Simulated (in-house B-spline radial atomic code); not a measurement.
The numbers below are computed, except where a source is named.
What the choice of pseudopotential does to G0W0 on PBE0: Rn

All numbers come from a B-spline radial code for spherical atoms, non-relativistic (model numbers for so heavy an element), configuration [Xe] 4f14 5d10 6s2 6p6, open shells at high spin. Semilocal Troullier-Martins pseudo-atoms, one channel per l, are made with PBE or LDA for several valence sets and radii, with or without a model core, and set against the all-electron atom. One channel fits only the lowest state of its l, so a second state of that l is approximate. All electrons give 6p: PBE0 -9.028 eV, G0W0 -11.891 eV. Potentials are made in the ion's own configuration unless the neutral atom is named, and a smooth local potential serves every l without a channel. Potentials that miss their own reference levels by more than 6 millihartree, or need radii over 3.5 bohr, are left out. Columns give pseudo minus all-electron, in eV; a dash marks a level in the core or of low weight.

| valence | made with | radii (bohr) | model core (bohr) | 6p PBE0 | 6p G0W0 |
| --- | --- | --- | --- | --- | --- |
| 6s 6p | PBE | s 1.88 p 2.12 | none | +0.05 | -0.23 |
| 6s 6p | PBE | s 2.16 p 2.44 | none | +0.05 | -0.06 |
| 6s 6p | PBE | s 2.44 p 2.75 | none | +0.05 | +0.03 |
| 6s 6p | PBE | s 1.88 p 2.12 | 1.57 | +0.04 | -0.18 |
| 6s 6p | PBE | s 2.16 p 2.44 | 1.57 | +0.04 | -0.03 |
| 6s 6p | PBE | s 2.44 p 2.75 | 1.57 | +0.03 | +0.04 |
| 5d 6s 6p | PBE | s 1.50 p 1.70 d 0.74 | none | -0.09 | -0.34 |
| 5d 6s 6p | PBE | s 1.69 p 1.91 d 0.84 | none | -0.08 | -0.37 |
| 5d 6s 6p | LDA | s 1.84 p 2.12 d 0.93 | none | -0.10 | -0.41 |
| 5d 6s 6p | LDA | s 2.12 p 2.44 d 1.07 | none | -0.10 | -0.43 |
| 5d 6s 6p | PBE | s 2.44 p 2.75 d 1.21 | none | -0.08 | -0.42 |
| 5d 6s 6p | PBE | s 1.50 p 1.70 d 0.74 | 0.80 | -0.12 | -0.38 |
| 5d 6s 6p | LDA | s 2.12 p 2.44 d 1.07 | 0.80 | -0.09 | -0.41 |
| 5d 6s 6p | LDA | s 2.39 p 2.75 d 1.21 | 0.80 | -0.10 | -0.44 |

(1) How does the G0W0 shift of 6p, which all sets hold, depend on the valence set?

## Answers

(1) Mean size: 6s 6p: 0.09 eV; 5d 6s 6p: 0.40 eV. A larger valence set can do worse when it takes only part of a shell, whose exchange with the frozen rest is then left to the functional. The means mix radii and the functional used in making the potentials.

Cost: 14 timed runs behind this took 41 to 55 s of wall time each (median 48 s), on one thread of Arm Neoverse N1. The hosts were shared with other jobs, which can slow a run.
